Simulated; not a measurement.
The phosphorus ion P+, configuration [Ne] 3s1 3p2 3d1 (not the ground configuration). Method: non-relativistic Kohn-Sham, AM05, spin-unpolarised, spherical densities, point nucleus; computed with a radial shooting solver on a logarithmic mesh with Libxc functionals.

X-ray form factor f0, the Fourier transform of the density (f0(0) = 14):

sin(theta)/lambda (1/angstrom),f0 (electrons)
0.05,13.510
0.1,12.398
0.15,11.195
0.2,10.143
0.25,9.293
0.3,8.614
0.4,7.560
0.5,6.655
0.6,5.789
0.8,4.240
1,3.097
1.25,2.218
1.5,1.746
2,1.330

Time and hardware: the run behind this took 0.06 s of wall time on one thread (processor not recorded).
